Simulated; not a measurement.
Results of a calculation; reference values are marked as such.
All-electron atom: Kr4+ in [Ar] 3d10 4s2 4p1.5 4d0.5 (fractional occupations, a model configuration). Code: a radial shooting solver on a logarithmic mesh with Libxc functionals. Model: Dirac Kohn-Sham, exchange-only B88, spin-unpolarised, spherical densities, finite nucleus; open shells are shared between the two j in proportion to 2j + 1; Fermi nuclear charge, rms radius 4.1884 fm.

Unscreened Slater integrals over Kohn-Sham orbitals (eV). Large and small components are both included.

| integral | value |
|---|---|
| F0(4d5/2,4d5/2) | 11.620 |
| F2(4d5/2,4d5/2) | 6.0516 |
| F4(4d5/2,4d5/2) | 4.0246 |
| F0(4d5/2,4d3/2) | 11.642 |
| F2(4d5/2,4d3/2) | 6.0624 |
| G2(4d5/2,4d3/2) | 6.0614 |
| G4(4d5/2,4d3/2) | 4.0307 |
| F0(4d5/2,4p3/2) | 13.024 |
| F2(4d5/2,4p3/2) | 6.4526 |
| G1(4d5/2,4p3/2) | 7.8852 |
| G3(4d5/2,4p3/2) | 4.8586 |
| F0(4d5/2,4p1/2) | 13.088 |
| G3(4d5/2,4p1/2) | 4.8033 |
| F0(4d3/2,4d3/2) | 11.664 |
| F2(4d3/2,4d3/2) | 6.0735 |
| F0(4d3/2,4p3/2) | 13.057 |
| F2(4d3/2,4p3/2) | 6.4815 |
| G1(4d3/2,4p3/2) | 7.9382 |
| G3(4d3/2,4p3/2) | 4.8908 |
| F0(4d3/2,4p1/2) | 13.122 |
| G1(4d3/2,4p1/2) | 7.8551 |
| F0(4p3/2,4p3/2) | 15.263 |
| F2(4p3/2,4p3/2) | 8.1216 |
| F0(4p3/2,4p1/2) | 15.378 |
| G2(4p3/2,4p1/2) | 8.1735 |
| F0(4p1/2,4p1/2) | 15.496 |

Run time: the run behind this took 0.1 s on one thread (processor not recorded).
